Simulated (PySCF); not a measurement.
# MMg cations for M along the halogens

PBE0 with double-zeta basis sets in PySCF, for the lowest determinant that a PBE0 search found; no spin–orbit coupling. De refers to high-spin ground-configuration atoms (the charge goes to the atom of lower measured ionisation energy or higher electron affinity, which is not always the lowest computed limit). A positive dipole points towards Mg; it is taken about the centre of mass and depends on that origin.

```json
{"M": "F", "basis": "aug-pcseg-1", "charged atom": "Mg+", "state (unpaired electrons)": "singlet (closed shell)", "Re (Å)": "1.715", "ωe (cm⁻¹)": "824", "De (eV)": "4.07", "μ (D)": "9.36"}
{"M": "Cl", "basis": "pcseg-1", "charged atom": "Mg+", "state (unpaired electrons)": "singlet (closed shell)", "Re (Å)": "2.164", "ωe (cm⁻¹)": "503", "De (eV)": "2.56", "μ (D)": "10.82"}
{"M": "Br", "basis": "x2c-SVPall", "charged atom": "Mg+", "state (unpaired electrons)": "singlet (closed shell)", "Re (Å)": "2.282", "ωe (cm⁻¹)": "430", "De (eV)": "2.65", "μ (D)": "11.89"}
{"M": "I", "basis": "x2c-SVPall", "charged atom": "Mg+", "state (unpaired electrons)": "singlet (closed shell)", "Re (Å)": "2.485", "ωe (cm⁻¹)": "371", "De (eV)": "2.32", "μ (D)": "12.04"}
{"M": "At", "basis": "cc-pVDZ/cc-pVDZ-PP", "charged atom": "Mg+", "state (unpaired electrons)": "singlet (closed shell)", "Re (Å)": "2.556", "ωe (cm⁻¹)": "349", "De (eV)": "n/a", "μ (D)": "12.12"}
```

The shortest bond is that of MgF⁺ (1.715 Å), the longest that of MgAt⁺ (2.556 Å).

The rows differ in basis set, which adds steps of its own.

Down a group the atoms grow and get heavier, so bonds lengthen and wavenumbers fall; this series shows no clear exception.

These are scalar-relativistic numbers at best; spin–orbit coupling would shift them, the dissociation energy most. For an ion De counts to the pair picked by the measured ionisation energies or electron affinities, which need not be the lowest pair at this level.
